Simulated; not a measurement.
Values are calculated unless marked as measured or tabulated.
The tantalum ion Ta4+, 69 electrons, occupied as [Kr] 4d10 4f14 5p6 5d1 6p2 (not the ground configuration).

Code: a radial shooting solver on a logarithmic mesh with Libxc functionals. Model: scalar-relativistic Kohn-Sham, PBE, spin-polarised, spherical densities, point nucleus; open shells are filled with parallel spins first (spin-orbit coupling, left out, can overturn this in heavy ions).

Energy parts (hartree):
total: -15594.8461
kinetic: 17137.2177
electron-nucleus: -38366.2615
Hartree: 5947.1207
exchange-correlation: -312.9230

Orbitals (lengths in bohr, moments of r in powers of bohr; r(max) is where P^2 peaks):
orbital  occ.  eigenvalue (hartree)   r(max)   <1/r>       <r^4>      <r>
1s up       1             -2478.220  0.01167   85.47   6.199e-07  0.01866
1s down     1             -2478.218  0.01167   85.47   6.199e-07  0.01866
2s up       1             -427.6823  0.06684   19.97  0.00009377  0.07894
2s down     1             -427.6789  0.06684   19.97  0.00009377  0.07894
2p up       3             -375.0457  0.05476   18.15  0.00007325  0.07056
2p down     3             -375.0424  0.05476   18.15  0.00007325  0.07056
3s up       1             -99.71332   0.1886   7.391    0.003461   0.2048
3s down     1             -99.71173   0.1886   7.391    0.003461   0.2048
3p up       3             -84.06007   0.1865   6.837    0.003712   0.2048
3p down     3             -84.05820   0.1865   6.837    0.003712   0.2048
3d up       5             -65.81112   0.1519   6.464    0.002874   0.1856
3d down     5             -65.80837   0.1519   6.464    0.002874   0.1856
4s up       1             -22.13935   0.4289   3.134     0.08200   0.4588
4s down     1             -22.13525   0.4289   3.134     0.08198   0.4588
4p up       3             -17.00718   0.4496   2.850      0.1093   0.4877
4p down     3             -17.00306   0.4497   2.850      0.1092   0.4877
4d up       5             -10.43831   0.4616   2.532      0.1620   0.5228
4d down     5             -10.43317   0.4616   2.533      0.1616   0.5226
4f up       7              -3.15812   0.4411   2.028      0.5250   0.6225
4f down     7              -3.14799   0.4409   2.033      0.5102   0.6200
5p up       3              -3.51502    1.096   1.077       4.099    1.218
5p down     3              -3.47156    1.093   1.082       4.018    1.213
5d up       1              -1.93499    1.367  0.8077       12.92    1.590
5d down     0              -1.87595    1.358  0.8170       12.22    1.572
6p up       2              -1.26843    2.589  0.4708       95.12    2.732

The highest occupied level is 6p up at -34.516 eV. The configuration is held as typed, so some empty levels lie below it. The density falls to 0.001 e/bohr^3 at r = 4.14 bohr. Summed over all electrons, <r^2> = 42.26 bohr^2, which gives a Langevin (diamagnetic) susceptibility term of -33.5 x 10^-6 cm^3/mol. Spin moment in Bohr magnetons: 3.

Cost: the calculation behind this needed 0.39 s (wall time) on one thread of Arm Neoverse N1. The host was shared with other jobs, which can slow a run.
